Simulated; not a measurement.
Es2+, 97 electrons, occupied as [Rn] 5f11.

Method: Dirac Kohn-Sham, LDA (Slater exchange, Perdew-Zunger correlation), spin-unpolarised, spherical densities, finite nucleus; open shells fill j = l - 1/2 first; Fermi nuclear charge, rms radius 5.85 fm (estimated from 0.836 A^(1/3) + 0.57 fm); computed with a radial shooting solver on a logarithmic mesh with Libxc functionals.

Energy parts (eV):
part                       energy
total                  -923894.39
kinetic                1180259.30
electron-nucleus      -2429514.36
Hartree                 339866.54
exchange-correlation    -14505.87

Orbitals (lengths in bohr, moments of r in powers of bohr; r(90%) holds 90 % of the orbital's charge):
| orbital | occ. | eigenvalue (eV) | <r^4> | <1/r> | r(90%) | <r^2> |
|---|---|---|---|---|---|---|
| 1s1/2 | 2 | -138502.2 | 1.318e-07 | 140.4 | 0.0228 | 0.0002118 |
| 2s1/2 | 2 | -26629.44 | 0.00001716 | 36.15 | 0.0802 | 0.003079 |
| 2p1/2 | 2 | -25790.65 | 9.534e-06 | 36.22 | 0.0689 | 0.002078 |
| 2p3/2 | 4 | -20247.45 | 0.00002061 | 24.82 | 0.0838 | 0.003234 |
| 3s1/2 | 2 | -6885.348 | 0.0006094 | 13.03 | 0.195 | 0.01999 |
| 3p1/2 | 2 | -6491.958 | 0.0005075 | 12.97 | 0.187 | 0.01777 |
| 3p3/2 | 4 | -5190.516 | 0.0008875 | 9.936 | 0.214 | 0.02381 |
| 3d3/2 | 4 | -4566.013 | 0.0005504 | 9.844 | 0.191 | 0.01769 |
| 3d5/2 | 6 | -4313.769 | 0.0006424 | 9.283 | 0.198 | 0.01927 |
| 4s1/2 | 2 | -1835.095 | 0.01193 | 5.596 | 0.407 | 0.09130 |
| 4p1/2 | 2 | -1651.905 | 0.01188 | 5.494 | 0.408 | 0.09004 |
| 4p3/2 | 4 | -1299.990 | 0.01954 | 4.452 | 0.461 | 0.1160 |
| 4d3/2 | 4 | -1008.867 | 0.01961 | 4.281 | 0.464 | 0.1131 |
| 4d5/2 | 6 | -946.0152 | 0.02236 | 4.083 | 0.479 | 0.1211 |
| 4f5/2 | 6 | -562.0000 | 0.02108 | 3.843 | 0.473 | 0.1101 |
| 4f7/2 | 8 | -544.6521 | 0.02244 | 3.769 | 0.480 | 0.1138 |
| 5s1/2 | 2 | -430.5063 | 0.1959 | 2.541 | 0.816 | 0.3743 |
| 5p1/2 | 2 | -354.9708 | 0.2266 | 2.431 | 0.847 | 0.3992 |
| 5p3/2 | 4 | -264.1109 | 0.3791 | 2.031 | 0.963 | 0.5157 |
| 5d3/2 | 4 | -153.2189 | 0.5920 | 1.811 | 1.08 | 0.6272 |
| 5d5/2 | 6 | -139.7631 | 0.6896 | 1.730 | 1.12 | 0.6758 |
| 6s1/2 | 2 | -72.3835 | 4.873 | 1.052 | 1.82 | 1.835 |
| 6p1/2 | 2 | -50.0533 | 7.915 | 0.9318 | 2.06 | 2.296 |
| 6p3/2 | 4 | -36.1578 | 16.15 | 0.7576 | 2.47 | 3.263 |
| 5f5/2 | 6 | -19.9641 | 5.561 | 1.194 | 1.83 | 1.575 |
| 5f7/2 | 5 | -18.1708 | 6.744 | 1.154 | 1.91 | 1.709 |
| 7s1/2 | 0 | -15.6642 | 192.5 | 0.3916 | 4.59 | 11.55 |
| 6d3/2 | 0 | -13.7993 | 96.34 | 0.4928 | 3.88 | 7.562 |
| 6d5/2 | 0 | -13.0003 | 116.6 | 0.4662 | 4.08 | 8.343 |

The highest occupied level is 5f7/2 at -18.171 eV. The electron density at the nucleus is 1.115e+07 e/bohr^3. Summed over all electrons, <r^2> = 53.44 bohr^2, which gives a Langevin (diamagnetic) susceptibility term of -42.3 x 10^-6 cm^3/mol. For comparison, the ionisation energy in NIST's Atomic Spectra Database is 22.7 eV (semi-empirical). In exact Kohn-Sham theory the highest level is minus the ionisation energy, but local and semilocal functionals leave it too shallow, through self-interaction and a potential that decays too fast; potentials with the right tail come closer.

Beside tabulated values, note that spin-unpolarised runs miss the spin-polarisation part of the exchange energy of open shells.

The calculation behind this needed 0.23 s on one thread (processor not recorded).
